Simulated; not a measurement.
Reaction (ligand exchange at the Si–Se bond): `C[Se][SiH2]O` + `NBO` → `OBN[SiH2]O` + `C[SeH]`

Isolated molecules relaxed with PBE0-D4/def2-TZVP; ΔE leaves out vibrations. CCSD(T)/CBS is the MP2 limit (def2-TZVPP, def2-QZVPP) plus CCSD(T) − MP2 in def2-TZVPP, frozen cores. This one scheme is used for every species. Functionals use def2-TZVPP. B3LYP here is the variant with VWN-RPA as its local correlation; programs differ in this. For Se outer-core shells are correlated without core-valence functions, which leaves a few kJ/mol of doubt a bond. Scalar relativity is left out up to krypton. One conformer a species, not always the lowest.

```
             level  ΔE (eV)
          B3LYP-D4     0.10
           ωB97X-V     0.09
               PBE     0.19
              PBE0     0.16
     HF/def2-TZVPP    -0.01
    MP2/def2-TZVPP     0.10
CCSD(T)/def2-TZVPP     0.05
    MP2/def2-QZVPP     0.13
```

Task: What does CCSD(T)/CBS give? (Best estimate.)

Result: The calculation gave: +0.10 eV. The listed levels differ from it by 0.00, -0.01, 0.09, 0.06, -0.11, 0.00, -0.05, 0.03 eV.

Largest T1 diagnostic among the species: 0.012.

In def2-TZVPP, CCSD(T) changes the Hartree–Fock value by +0.06 eV (the triples alone add +0.01 eV) and MP2 changes it by +0.10 eV.

CCSD(T)/CBS has its own doubt, a few kJ/mol and more with outer-core shells, so smaller differences from it don't rank the levels.

Wall times of runs on species here (6 to 11 atoms): PBE0-D4/def2-TZVPP single point (4 runs), 1.5 to 2.5 s each; wB97X-V/def2-TZVPP single point (4 runs), 3.9 to 6.5 s each; PBE0-D4/def2-TZVP relaxation (4 runs), 9.5 to 55 s each; PBE0-D4/def2-TZVP vibrational analysis (3 runs), 43 s to 1.7 min each. They ran on 2 to 4 threads of Arm Neoverse V2 or virtual AMD Turin (where recorded). Some hosts were shared, so the times are rough. The program was a development build.
